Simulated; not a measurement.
All-electron atom: the terbium ion Tb4+ in [Xe] 4f7.

Method: Dirac Kohn-Sham, BLYP, spin-unpolarised, spherical densities, finite nucleus; open shells are shared between the two j in proportion to 2j + 1; Fermi nuclear charge, rms radius 5.06 fm; computed with a radial shooting solver on a logarithmic mesh with Libxc functionals.

Energy parts (hartree):
| part | energy |
|---|---|
| total | -11715.5931 |
| kinetic | 12812.1966 |
| electron-nucleus | -28720.8655 |
| Hartree | 4449.2784 |
| exchange-correlation | -256.2026 |

Orbitals (lengths in bohr, moments of r in powers of bohr; r(max) is where P^2 peaks; r(90%) holds 90 % of the orbital's charge):
| orbital | occ. | eigenvalue (hartree) | r(max) | <1/r> | r(90%) | <r> |
|---|---|---|---|---|---|---|
| 1s1/2 | 2 | -1905.604 | 0.01364 | 73.09 | 0.0389 | 0.02151 |
| 2s1/2 | 2 | -317.3927 | 0.07767 | 17.47 | 0.142 | 0.09096 |
| 2p1/2 | 2 | -301.7498 | 0.05858 | 17.45 | 0.125 | 0.07589 |
| 2p3/2 | 4 | -274.3080 | 0.06451 | 15.35 | 0.134 | 0.08284 |
| 3s1/2 | 2 | -71.98234 | 0.2200 | 6.376 | 0.351 | 0.2390 |
| 3p1/2 | 2 | -65.17394 | 0.2073 | 6.292 | 0.344 | 0.2286 |
| 3p3/2 | 4 | -59.51119 | 0.2198 | 5.759 | 0.362 | 0.2418 |
| 3d3/2 | 4 | -47.76584 | 0.1744 | 5.638 | 0.334 | 0.2141 |
| 3d5/2 | 6 | -46.53075 | 0.1779 | 5.506 | 0.340 | 0.2182 |
| 4s1/2 | 2 | -15.84023 | 0.5045 | 2.673 | 0.776 | 0.5400 |
| 4p1/2 | 2 | -13.16822 | 0.5081 | 2.567 | 0.801 | 0.5507 |
| 4p3/2 | 4 | -11.89467 | 0.5345 | 2.386 | 0.844 | 0.5804 |
| 4d3/2 | 4 | -7.48614 | 0.5402 | 2.171 | 0.919 | 0.6123 |
| 4d5/2 | 6 | -7.25406 | 0.5487 | 2.127 | 0.934 | 0.6226 |
| 5s1/2 | 2 | -3.41138 | 1.155 | 1.054 | 1.82 | 1.270 |
| 5p1/2 | 2 | -2.63776 | 1.246 | 0.9478 | 2.02 | 1.396 |
| 5p3/2 | 4 | -2.44215 | 1.316 | 0.8872 | 2.13 | 1.475 |
| 4f5/2 | 3 | -2.00617 | 0.5405 | 1.644 | 1.30 | 0.7766 |
| 4f7/2 | 4 | -1.97249 | 0.5450 | 1.627 | 1.31 | 0.7853 |

The highest occupied level is 4f7/2 at -53.674 eV. The electron density at the nucleus is 6.87e+05 e/bohr^3. Summed over all electrons, <r^2> = 31.66 bohr^2, which gives a Langevin (diamagnetic) susceptibility term of -25.1 x 10^-6 cm^3/mol. The density falls to 0.001 e/bohr^3 at r = 3.08 bohr.

Cost: the calculation behind this took 0.16 s of wall time on one thread (processor not recorded).
